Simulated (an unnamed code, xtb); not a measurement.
# C3H5K: which of two structures lies lower

Structure a is `C/C=[CH]\[K]`, a singlet and structure b is a singlet given by its coordinates. Both are isolated molecules in the gas phase, relaxed with PBE0-D3(BJ)/def2-SVP.

a (Å):

```yaml
atoms:
  - { symbol: C, position_ang: [-0.5866, 1.9374, -0.2613] }
  - { symbol: C, position_ang: [-0.9932, 0.6451, 0.3963] }
  - { symbol: C, position_ang: [-2.0520, -0.1197, 0.0692] }
  - { symbol: K, position_ang: [-3.6247, 0.6620, -1.9201] }
  - { symbol: H, position_ang: [0.4294, 1.8850, -0.6943] }
  - { symbol: H, position_ang: [-0.5731, 2.7831, 0.4509] }
  - { symbol: H, position_ang: [-1.2746, 2.2164, -1.0824] }
  - { symbol: H, position_ang: [-0.3024, 0.3670, 1.2189] }
  - { symbol: H, position_ang: [-2.1179, -1.0171, 0.7152] }
```

b (Å):

```tsv
atom	x (Å)	y (Å)	z (Å)
C	-1.7045	0.2447	-0.9928
C	-0.7756	1.1382	-0.2249
C	-1.2777	1.7368	0.8748
K	1.5378	2.2609	0.1419
H	-1.2985	-0.7805	-1.0618
H	-1.8039	0.5842	-2.0394
H	-2.7297	0.1706	-0.5660
H	-0.6972	2.4200	1.5295
H	-2.3190	1.6078	1.2363
```

Close contacts (Å): C1–C2 1.50, C2–C3 1.35, C2–K4 2.60, C3–K4 2.96, C1–H5 1.10, C1–H6 1.10, C1–H7 1.11, C3–H8 1.11, C3–H9 1.11, K4–H8 2.64.

Which of the two would you expect CCSD(T)/def2-TZVP electronic energies to favour?

Too close to call at this level: CCSD(T)/def2-TZVP gives E(b) − E(a) = −0.36 kcal/mol.

The same difference at several levels:

```tsv
level	geometry	E(b) − E(a) (kcal/mol)	departure from the last row (kcal/mol)	job, with rough time for the two
PBE0-D3(BJ)/def2-SVP	PBE0-D3(BJ)/def2-SVP	+0.03	+0.38	optimisation, 38 s
HF/def2-TZVP	PBE0-D3(BJ)/def2-SVP	−0.78	−0.42	part of the CCSD(T) run
MP2/def2-TZVP	PBE0-D3(BJ)/def2-SVP	−0.56	−0.20	part of the CCSD(T) run
CCSD(T)/def2-TZVP	PBE0-D3(BJ)/def2-SVP	−0.36		single point, 61 s
```

The largest departure from CCSD(T)/def2-TZVP is that of HF/def2-TZVP, 0.42 kcal/mol. Levels run at GFN2-xTB geometries aren't shown.

With harmonic frequencies from PBE0-D3(BJ)/def2-SVP (ideal gas, rigid rotor, one conformer each, 600 K, 1 atm): the zero-point term adds −0.17 kcal/mol; ΔH is −0.50 and ΔG +0.04 kcal/mol.

The correlated steps freeze 8 core orbitals; the last core shell of K is correlated, in a basis made for valence electrons. Run with the unnamed code; the last row on 2 threads of Arm Neoverse V2 on a shared host.
